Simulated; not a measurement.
`[CH3][Sn]([F])([F])[I]` + H₂S → `[CH3][Sn]([F])([F])[SH]` + HI at 700 K and 1 bar (ligand exchange at the Sn–I bond).

Calculated with an electronic-structure code (gas phase, PBE0-D4/def2-TZVP geometries, no zero-point term in ΔE). CBS: MP2 limit from def2 TZ/QZ plus the TZ coupled-cluster correction, frozen cores. This one scheme is used for every species. Elements past krypton have def2 core potentials. For I, Sn outer-core shells are correlated without core-valence functions, which leaves a few kJ/mol of doubt a bond. Each species was taken in one conformer, which may not be the lowest.

```tsv
species	CCSD(T)/CBS energy (Eh)	H − E (kJ/mol)	S (J/(mol·K))
`[CH3][Sn]([F])([F])[I]`	-751.03849	182.6	510.7
H₂S	-398.97279	64.8	236.9
`[CH3][Sn]([F])([F])[SH]`	-851.95646	211.7	524.8
HI	-298.03592	34.6	231.7
```

H − E and S are ideal-gas, rigid-rotor, harmonic terms from PBE0-D4/def2-TZVP, for one conformer and one mirror image of each species. 1 Eh = 2625.50 kJ/mol, R = 8.31446 J/(mol·K).

Task: By hand: ΔE, ΔH, ΔS and ΔG.

Result: ΔE = (-851.95646) + (-298.03592) − (-751.03849) − (-398.97279) = 0.01890 Eh = 49.6 kJ/mol. Δ(H − E) = 211.7 + 34.6 − 182.6 − 64.8 = -1.1, so ΔH = 48.5 kJ/mol. ΔS = 524.8 + 231.7 − 510.7 − 236.9 = 8.9 J/(mol·K). ΔG = 48.5 − 700 × (8.9)/1000 = 42.3 kJ/mol.

Task: By hand: the equilibrium constant, and the temperature at which ΔG would vanish if ΔH and ΔS stayed fixed.

Result: log₁₀ K = −ΔG/(RT ln 10) = -3.2. ΔG = 0 at ΔH/ΔS = 5449 K, far beyond where these terms or the molecules hold.

The number of gas molecules stays the same, so ΔS is small and ΔH decides. A doubt of 5 kJ/mol in ΔE shifts log₁₀ K by 0.4 here. Other conformers and mirror images would add mixing entropy, several J/(mol·K) or more a flexible species. Modes under 60 cm⁻¹, often nearly free rotors, make the harmonic entropy too high. These are equilibria of isolated gas molecules and say nothing of rates. Largest T1 diagnostic: 0.013 (customary marks: 0.02 for closed shells, 0.045 for open ones).

Wall times of runs on species here (2 to 9 atoms): PBE0-D4/def2-TZVP relaxation (4 runs), 0.6 s to 3.1 min each; PBE0-D4/def2-TZVP vibrational analysis (4 runs), 2.9 s to 2.4 min each. They ran on 2 to 4 threads of Arm Neoverse V2 (where recorded). Some hosts were shared, and the program was a development build.
